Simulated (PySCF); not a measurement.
ClH6NOSi2, SMILES N[SiH2]O[SiH2]Cl. Heavy atoms are numbered as in [SiH2:1]([Cl:2])[O:3][SiH2:4][NH2:5]. Hydrogens are named by the atom that carries them.

Coordinates come from a B3LYP-D3(BJ)/def2-SVP optimisation. This is a generated structure with no PubChem entry under its InChIKey; it may be hypothetical. One conformer was computed; it need not be the lowest.

Calculation: PySCF with PBE/def2-TZVP.

Atomic charges (e), one atom of each kind:

```tsv
atom	IAO	meta-Löwdin
Si1 (SiH2)	0.98	0.86
Cl2	-0.33	-0.31
O3	-0.86	-0.80
Si4 (SiH2)	1.04	0.89
N5 (NH2)	-0.84	-0.71
H on Si1	-0.13	-0.09
H on Si4	-0.14	-0.11
H on N5	0.28	0.24
```

Computed Mayer and Wiberg (Löwdin basis) orders of the bonds:
| bond | Mayer | Wiberg |
|---|---|---|
| Si1–Cl2 | 1.12 | 1.79 |
| Si1–O3 | 1.25 | 1.66 |
| O3–Si4 | 1.08 | 1.48 |
| Si4–N5 | 1.23 | 1.60 |
